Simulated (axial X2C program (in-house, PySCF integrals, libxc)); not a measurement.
Working with the constants of LiAt⁺

A bond curve at the CCSD(T) level, with spin–orbit coupling, was computed with an in-house all-electron X2C program for linear molecules (integrals from PySCF) (basis At dyall-cv3z [12s14p10d5f1g], Li dyall-cv3z [7s8p2d] (cores contracted in-house)) for the state Ω = 3/2 (⟨Sz⟩ = 0.50, ⟨Lz⟩ = 1.00 at HF). Its fit gives Re = 2.8619 Å, ωe = 272.6 cm⁻¹, ωexe = 2.9 cm⁻¹ and αe = 4.429e-03 cm⁻¹; the masses are 209.9871 and 7.0160 u. Two-component means X2C with spin–orbit coupling and atomic mean-field Coulomb and Gaunt terms.

Correlated methods: 7 electrons correlated (number of frozen shells: At 5 s, 4 p, 3 d, 1 f; Li 1 s), 207 virtual spin orbitals or spinors in MP2, 64 natural virtuals in coupled cluster.

(1) Find the reduced mass, Be and the force constant.

(2) Estimate De from a Morse curve and compare with the computed well depth of 0.752 eV to At + Li+.

(3) Estimate the centrifugal constant by the Kratzer relation.

(4) A Morse curve ties αe to the other constants (Pekeris). How well does that hold?

(5) Where do the fundamental and the first overtone lie?

The state is one determinant whose occupation by symmetry is held fixed; it was picked as the lowest of a PBE0 search that is not exhaustive. De is counted from the lowest determinant-based energies of the atoms at the same level, without counterpoise correction. Coupled cluster ran in a truncated set of natural virtual spinors; the MP2 energy of the rest was added. (T) has no such correction and the atoms are truncated less, which lowers De at CCSD(T) by a hundredth of an eV or more. With the outer-core shells frozen, correlated bond lengths of heavy atoms tend to come out a few hundredths of an ångström too long.

## Answers

(1) From the CCSD(T) values: μ = 6.7892 u. Be = 16.8576/(μ Re²) = 0.3032 cm⁻¹. k = 5.8918×10⁻⁷ μ ωe² = 0.297 mdyn/Å.

(2) De(Morse) = ωe²/(4ωexe) = 0.794 eV against 0.752 eV computed, a ratio of 1.06. For De the Morse form works well here.

(3) D = 4Be³/ωe² = 1.50e-06 cm⁻¹.

(4) αe(Morse) = 6Be²/ωe × (√(ωexe/Be) − 1) = 4.234e-03 cm⁻¹; the CCSD(T) curve gives 4.429e-03 cm⁻¹, a ratio of 0.96.

(5) ν(1←0) = ωe − 2ωexe = 266.8 cm⁻¹; ν(2←0) = 2ωe − 6ωexe = 527.8 cm⁻¹.

Cost: the run behind this (2 atoms in its input) took 11 s of wall time on one thread of Arm Neoverse V1. The host was shared with other jobs, which can slow a run.
